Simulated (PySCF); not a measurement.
Isomers of C6H8N2OSi, mass 152.041 u with the commonest isotopes. Level of theory: PBE0/pcSseg-1 in PySCF (dipole) on a GFN2-xTB geometry, gas phase. One conformer each, none proved a minimum here; rigid rotors.

Task: Order these by dipole moment, largest first.
A. `[CH:1]#[C:2][CH2:3][Si@@:4]([CH3:5])([C:6]#[N:7])[NH:8][CH:9]=[O:10]` with C2–C3–Si4–C5 -178°, C3–Si4–N8–C9 64°, Si4–N8–C9–O10 2°
B. `[N:1]#[C:2][C@H:3]([CH2:4][SiH3:5])[c:6]1[n:7][cH:8][cH:9][o:10]1` with C2–C3–C4–Si5 -178°, C2–C3–C6–N7 -113°
C. `[CH2:1]=[CH:2][Si@H:3]([CH:4]=[O:5])/[N:6]=[C:7](/[CH3:8])[C:9]#[N:10]` with C1–C2–Si3–C4 -98°, C2–Si3–C4–O5 102°, C2–Si3–N6–C7 -127°
D. `[CH2:1]=[CH:2][C@@H:3]([CH2:4][C:5]#[N:6])[O:7][SiH2:8][C:9]#[N:10]` with C1–C2–C3–C4 124°, C2–C3–C4–C5 -172°, C2–C3–O7–Si8 102°, C3–O7–Si8–C9 -57°
E. `[N:1]#[C:2][CH2:3][CH2:4][c:5]1[cH:6][n:7][o:8][c:9]1[SiH3:10]` with C2–C3–C4–C5 62°, C3–C4–C5–C6 86°

Result: E (4.81 D), C (3.99 D), B (3.80 D), D (2.92 D), A (1.82 D).

Task: Order these by radius of gyration √(Σ m r²/M), largest first.
A. `[N:1]#[C:2][CH2:3][CH2:4][c:5]1[cH:6][n:7][o:8][c:9]1[SiH3:10]` with C2–C3–C4–C5 62°, C3–C4–C5–C6 86°
B. `[CH2:1]=[CH:2][C@@H:3]([CH2:4][C:5]#[N:6])[O:7][SiH2:8][C:9]#[N:10]` with C1–C2–C3–C4 124°, C2–C3–C4–C5 -172°, C2–C3–O7–Si8 102°, C3–O7–Si8–C9 -57°
C. `[CH:1]#[C:2][CH2:3][Si@@:4]([CH3:5])([C:6]#[N:7])[NH:8][CH:9]=[O:10]` with C2–C3–Si4–C5 -178°, C3–Si4–N8–C9 64°, Si4–N8–C9–O10 2°
D. `[CH2:1]=[CH:2][Si@H:3]([CH:4]=[O:5])/[N:6]=[C:7](/[CH3:8])[C:9]#[N:10]` with C1–C2–Si3–C4 -98°, C2–Si3–C4–O5 102°, C2–Si3–N6–C7 -127°
E. `[CH2:1]=[CH:2][CH2:3]/[C:4]([C:5]#[N:6])=[N:7]/[SiH2:8][CH:9]=[O:10]` with C1–C2–C3–C4 -116°, C2–C3–C4–C5 -59°, C4–N7–Si8–C9 -124°, N7–Si8–C9–O10 154°

Result: E (2.751 Å), D (2.562 Å), B (2.481 Å), C (2.272 Å), A (2.225 Å).

Task: Order these by rotational constant B, largest first.
A. `[CH2:1]=[CH:2][C@@H:3]([CH2:4][C:5]#[N:6])[O:7][SiH2:8][C:9]#[N:10]` with C1–C2–C3–C4 124°, C2–C3–C4–C5 -172°, C2–C3–O7–Si8 102°, C3–O7–Si8–C9 -57°
B. `[N:1]#[C:2][CH2:3][CH2:4][c:5]1[cH:6][n:7][o:8][c:9]1[SiH3:10]` with C2–C3–C4–C5 62°, C3–C4–C5–C6 86°
C. `[CH2:1]=[CH:2][CH2:3]/[C:4]([C:5]#[N:6])=[N:7]/[SiH2:8][CH:9]=[O:10]` with C1–C2–C3–C4 -116°, C2–C3–C4–C5 -59°, C4–N7–Si8–C9 -124°, N7–Si8–C9–O10 154°
D. `[CH:1]#[C:2][CH2:3][Si@@:4]([CH3:5])([C:6]#[N:7])[NH:8][CH:9]=[O:10]` with C2–C3–Si4–C5 -178°, C3–Si4–N8–C9 64°, Si4–N8–C9–O10 2°
E. `[CH2:1]=[CH:2][Si@H:3]([CH:4]=[O:5])/[N:6]=[C:7](/[CH3:8])[C:9]#[N:10]` with C1–C2–Si3–C4 -98°, C2–Si3–C4–O5 102°, C2–Si3–N6–C7 -127°

Result: B (1086 MHz), D (1045 MHz), A (774.8 MHz), E (642.9 MHz), C (524.3 MHz).

| SMILES | point group | Ia (u·Å²) | Ib (u·Å²) | Ic (u·Å²) | κ | μa (D) | μb (D) | μc (D) |
| --- | --- | --- | --- | --- | --- | --- | --- | --- |
| C#CC[Si@@](C)(C#N)NC=O | C1 | 416.16 | 483.53 | 669.46 | 0.26 | 1.74 | 0.13 | 0.53 |
| N#CCCc1cnoc1[SiH3] | C1 | 354.89 | 465.42 | 684.90 | 0.01 | 2.09 | 2.89 | 3.22 |
| C=C[C@@H](CC#N)O[SiH2]C#N | C1 | 326.16 | 652.25 | 893.50 | -0.57 | 0.87 | 2.29 | 1.58 |
| N#C[C@H](C[SiH3])c1ncco1 | C1 | 397.22 | 456.28 | 727.26 | 0.43 | 0.00 | 3.71 | 0.84 |
| C=CC/C(C#N)=N/[SiH2]C=O | C1 | 241.46 | 963.92 | 1096.72 | -0.92 | 2.80 | 2.71 | 0.04 |
| C=C[Si@H](C=O)/N=C(/C)C#N | C1 | 338.12 | 786.08 | 871.43 | -0.86 | 1.08 | 1.84 | 3.37 |

Run times: 6 timed runs behind this (PBE0/pcSseg-1 NMR shielding; inputs of 18 atoms) needed 23 s to 1.8 min of wall time each (median 78 s), on one thread of various AMD EPYC, Arm Neoverse and Intel Xeon processors. The hosts were shared, so the times are rough.
